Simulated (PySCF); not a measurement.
CH₄FGaO, SMILES [CH3][Ga]([OH])[F]. Heavy atoms are numbered as in [Ga:1]([F:2])([CH3:3])[OH:7]. Hydrogens are named by the atom that carries them.

Coordinates come from a PBE0-D3(BJ)/def2-SVP optimisation. The structure was generated by enumeration; whether it is a known compound was not checked. The values are those of a single conformer.

All values below come from B3LYP/def2-TZVP in PySCF.

Atomic charges (e), one atom of each kind:

```json
[
 {"atom": "Ga1", "Löwdin": "0.21", "Mulliken": "0.70", "meta-Löwdin": "1.03", "IAO": "1.17"},
 {"atom": "F2", "Löwdin": "-0.14", "Mulliken": "?", "meta-Löwdin": "-0.52", "IAO": "-0.55"},
 {"atom": "C3 (CH3)", "Löwdin": "-0.47", "Mulliken": "-0.50", "meta-Löwdin": "-0.56", "IAO": "-0.73"},
 {"atom": "H on C3", "Löwdin": "0.14", "Mulliken": "?", "meta-Löwdin": "0.14", "IAO": "0.17"},
 {"atom": "O7 (OH)", "Löwdin": "-0.20", "Mulliken": "-0.55", "meta-Löwdin": "-0.71", "IAO": "-0.76"},
 {"atom": "H on O7", "Löwdin": "0.17", "Mulliken": "?", "meta-Löwdin": "0.34", "IAO": "0.36"}
]
```

What belongs in the gaps? (An estimate is asked for; the answer gives what the named calculation found.)


- F2, Mulliken: -0.40
- H on C3, Mulliken: 0.14
- H on O7, Mulliken: 0.31
